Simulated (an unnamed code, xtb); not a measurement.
Final energies of C2H9NSi (drawn as CNC[SiH3]), multiplicity 1 in kcal/mol relative to the start "positions of C1 and Si4 exchanged", each level at its own relaxed geometry (xtb for GFN2-xTB, else the unnamed code in def2-TZVP; the unnamed code runs restricted). These are local relaxations, not a global search.

The structure taken as zero, at B3LYP (VWN5)/def2-TZVP:

```xyz
13

C     -1.5661    -0.7614    -0.5035
N      0.8483    -0.1443    -0.2060
C     -0.2834    -0.9017     0.3162
Si     1.3675     1.3968     0.3512
H      2.6192     1.7216    -0.3732
H      1.6107     1.3429     1.8152
H      0.4030     2.5120     0.1288
H      1.1570    -0.4517    -1.1158
H     -0.0126    -1.9613     0.3891
H     -0.4672    -0.5684     1.3420
H     -2.3746    -1.3535    -0.0663
H     -1.4122    -1.1114    -1.5276
H     -1.8896     0.2805    -0.5501
```
Charge 0, spin multiplicity 1.

```json
[
 {"start": "bond C3-H10 stretched by 0.9 A", "ends at B3LYP (VWN5) as": "same bonds (C1)", "GFN2-xTB": "27.0", "PBE": "21.0", "B3LYP (VWN5)": "23.4"},
 {"start": "positions of N2 and C3 exchanged", "ends at B3LYP (VWN5) as": "lost C–N, N–H, C–Si, C–H …; formed C–C, N–Si, N–H, N–H … (bonds: 1 C–C, 4 C–H, 1 C–N, 2 H–N, 3 H–Si, 1 N–Si) (C1)", "GFN2-xTB": "78.4", "PBE": "68.6", "B3LYP (VWN5)": "72.7"},
 {"start": "positions of C1 and Si4 exchanged", "ends at B3LYP (VWN5) as": "CCN[SiH3] (C1)", "GFN2-xTB": "0.0", "PBE": "0.0", "B3LYP (VWN5)": "0.0"}
]
```
